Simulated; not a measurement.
Worked example: C2H4Br2 + CH7GeN → CH2Br2 + C2H9GeN

Species: C2H4Br2 (1,1-dibromoethane) `CC(Br)Br`, singlet; CH7GeN `C[NH][GeH3]`, singlet; CH2Br2 (dibromomethane) `BrCBr`, singlet; C2H9GeN `CC[NH][GeH3]`, singlet. The partners trade CH3 for H; both sit on C, so the bond types are kept.

Shapes, held fixed at every level: PBE0-D4/def2-TZVP. Flexible molecules stand in one conformer, not always the lowest. Programs: an electronic-structure code. The zero-point and thermal change to 298 K, harmonic and unscaled (PBE0-D4/def2-TZVP), is +0.8 kJ/mol.

At CCSD(T)/def2-TZVPP; 1 Eh = 2625.50 kJ/mol:

| species | energy (Eh) |
| --- | --- |
| C2H4Br2 | -5223.890235 |
| CH7GeN | -2172.505390 |
| CH2Br2 | -5184.644088 |
| C2H9GeN | -2211.749188 |

Work out ΔH(298 K) of the reaction at this level.


1. Products less reactants: (-5184.644088) + (-2211.749188) − [(-5223.890235) + (-2172.505390)] = 0.002349 Eh = +6.2 kJ/mol.
2. With the thermal change: +6.2 + (+0.8) = +7.0 kJ/mol.

Other levels give +1.1 (HF/def2-TZVPP) to +11.0 kJ/mol (MP2/def2-SVP). No measured value is set beside it here. Relativity is left out for Br, Ge. Outer-core shells of Br, Ge are correlated, in sets that cover them unevenly.

Run times: 28 timed runs behind this (inputs of 5 to 13 atoms) took 0.65 s to 2.8 min of wall time each (median 6.8 s), on 2 to 4 threads of various AMD EPYC and Arm Neoverse processors (where recorded), plus one NVIDIA H100 GPU for 3 of the runs. Some hosts and some GPUs were shared with other jobs. The program was a development build.
